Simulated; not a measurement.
Reactions of `CSBO`.

Isolated molecules relaxed with PBE0-D4/def2-TZVP; ΔE leaves out vibrations. CCSD(T)/CBS adds triple-zeta CCSD(T) − MP2 to the extrapolated MP2 energy (def2 sets, frozen cores). This one scheme is used for every species. DFT in def2-TZVPP. B3LYP here is the variant with VWN-RPA as its local correlation; programs differ in this. For Br, Ge outer-core shells are correlated without core-valence functions, which leaves a few kJ/mol of doubt a bond. Scalar relativity is left out up to krypton. Each species was taken in one conformer, which may not be the lowest. Close contacts that the SMILES don't draw, and that count in the energies: S···B 2.14 Å in `BCSBO`.

```tsv
reaction	CCSD(T)/CBS(def2) (kJ/mol)
`CSBO` + `BCS` → `BCSBO` + CH₃SH	-32
`CSBO` + `S[CH2][ZnH]` → `CS[CH2][ZnH]` + `OBS`	-10
`CSBO` + GeH₄ → `CS[BH][GeH3]` + H₂O	?
`CSBO` + `CCBr` → `OBCCBr` + CH₃SH	69
`CSBO` + `CBCC(O)=S` → `CBCBO` + `CSC(O)=S`	?
`CSBO` + `C[S][GeH2][SiH3]` → `CSB[SiH3]` + `C[S][GeH2][OH]`	109
```

Fill in the missing values. (Estimate.)

Computed: `CSBO` + GeH₄ → `CS[BH][GeH3]` + H₂O: +104.0 kJ/mol; `CSBO` + `CBCC(O)=S` → `CBCBO` + `CSC(O)=S`: +40.6 kJ/mol.

Largest T1 diagnostic: 0.016, for `CSC(O)=S`.

Wall times of runs on species here (3 to 13 atoms): PBE0-D4/def2-TZVPP single point (18 runs), 0.2 to 6 s each; CCSD(T)/def2-TZVPP single point (16 runs), 0.3 s to 16 min each. They ran on 2 to 4 threads of various AMD EPYC, Arm Neoverse and Intel Xeon processors (where recorded). Some hosts were shared, and the program was a development build.
